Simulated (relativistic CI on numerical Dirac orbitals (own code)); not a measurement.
**Po57+: sensitivity of the levels to the model**

Base calculation: Dirac-Coulomb-Breit CI, orbitals from a KLI potential per configuration, model QED (radiative potential, 1s self-energy scaled to tabulated hydrogen-like ionisation energies), unscaled Slater integrals.

Configuration list (outside the closed core [Ne]): 3s2 3p6 3d9, 3s2 3p5 3d10, 3s 3p6 3d10, 3s2 3p6 3d8 4s, 3s2 3p6 3d8 4p, 3s2 3p4 3d10 4s, 3s2 3p6 3d8 4d, 3s2 3p4 3d10 4p, 3s2 3p5 3d9 4s, 3s2 3p6 3d8 4f, 3s2 3p4 3d10 4d, 3s2 3p5 3d9 4p, 3s 3p5 3d10 4s, 3s2 3p6 3d7 4s2, 3s 3p5 3d10 4p, 3s2 3p5 3d9 4d. Levels of other configurations are missing.

Variants: (1) QED terms removed. Shifts of the energy above 3s2 3p6 3d9 2D_5/2, in eV, for the lowest level and the first level of each name with at least 55 % of one term (blank where a level changes its place among those of its configuration and J or its character, or is not in the variant):

| Level | Base | Δ(1) |
| --- | --- | --- |
| 3s2 3p6 3d9 2D_5/2 | 0.00 | 0.00 |
| 3s2 3p6 3d9 2D_3/2 | 123.08 | -0.30 |
| 3s2 3p5 3d10 2P°_3/2 | 579.11 | +1.13 |
| 3s2 3p5 3d10 2P°_1/2 | 1162.60 | +0.75 |
| 3s 3p6 3d10 2S_1/2 | 1458.42 | +7.32 |
| 3s2 3p6 3d8 4s 4F_9/2 | 2221.61 | -2.71 |
| 3s2 3p6 3d8 4s 2F_7/2 | 2225.30 | -2.71 |
| 3s2 3p6 3d8 4s 4F_7/2 | 2343.86 | -3.01 |
| 3s2 3p6 3d8 4s 4F_5/2 | 2344.86 | -3.01 |
| 3s2 3p6 3d8 4s 2G_9/2 | 2361.14 | -3.01 |
| 3s2 3p6 3d8 4s 2G_7/2 | 2362.03 | -3.01 |
| 3s2 3p6 3d8 4s 2P_1/2 | 2364.16 | -3.01 |
| 3s2 3p6 3d8 4p 2P°_1/2 | 2377.87 | -0.37 |
| 3s2 3p6 3d8 4p 4G°_7/2 | 2464.26 | -0.67 |
| 3s2 3p6 3d8 4s 4F_3/2 | 2473.14 | -3.31 |
| 3s2 3p6 3d8 4p 2H°_9/2 | 2480.98 | -0.67 |
| 3s2 3p6 3d8 4p 4G°_11/2 | 2547.99 | -0.51 |
| 3s2 3p6 3d8 4p 4F°_9/2 | 2551.79 | -0.52 |
| 3s2 3p6 3d8 4p 4G°_9/2 | 2670.43 | -0.81 |
| 3s2 3p6 3d8 4p 4F°_7/2 | 2672.52 | -0.81 |
| 3s2 3p6 3d8 4p 2H°_11/2 | 2685.73 | -0.81 |

At this charge energies of transitions that change n are usually good to better than 1 %, and those within a shell (Δn = 0) to a few per cent.

Ionisation energy from one configuration of each of the two ions, the ground ones as tabulated or assumed: base 5929.98 eV. The NIST ASD value (theoretical) is 5930 ± 6 eV.

LS names give the leading component of a level, which can be under half, so a name can repeat, a term be missing and a line seem to break the LS rules.

Timing: of two timed runs behind this, the shorter needed 0.59 s of wall time and the longer 0.79 s, on one thread (processor not recorded).
